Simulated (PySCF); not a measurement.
Mössbauer contact densities of SnH(vinyl)3 ([H][Sn]([CH]=C)([CH]=C)[CH]=C, C$_{6}$H$_{10}$Sn)

Geometry (Å), atoms numbered from 1 in this order:
```xyz
17

Sn    0.004   -0.008    0.132
H     0.026   -0.006    1.851
C     2.008   -0.251   -0.581
C     3.055   -0.396    0.237
H     2.184   -0.254   -1.664
H     2.950   -0.401    1.328
H     4.077   -0.518   -0.144
C    -0.803    1.855   -0.547
C    -1.154    2.839    0.286
H    -0.939    2.008   -1.626
H    -1.048    2.753    1.374
H    -1.569    3.788   -0.078
C    -1.227   -1.628   -0.536
C    -1.896   -2.424    0.304
H    -1.317   -1.812   -1.614
H    -1.851   -2.297    1.392
H    -2.526   -3.248   -0.054
```

[PySCF integrals, density fitting: densities at the nuclei; PBE0/pcSseg-1 (x2c-TZVPall-2c with s functions decontracted on Sn), spin–orbit X2C-1e with SNSO screening, gas phase, finite nuclei, PBE0-D3(BJ)/def2-SVP geometry]

The absolute density hangs on the tight functions of the basis by several per cent; differences between compounds at one level are what counts.

Q: Mössbauer isomer shifts follow the change of the electron density at the nucleus. How does it differ from a standard at the same level?

A: Sn1: 0.0 bohr⁻³ against SnMe4, on a total of 173255 (Mulliken charge +0.85; without picture change the total would be 2.06 times as large).

Run time: the PySCF run behind this (17 atoms in its input) took 5.1 min (wall time) on one thread of Arm Neoverse V1, with a peak memory of 1.6 GiB. The host was shared, so the time is rough.
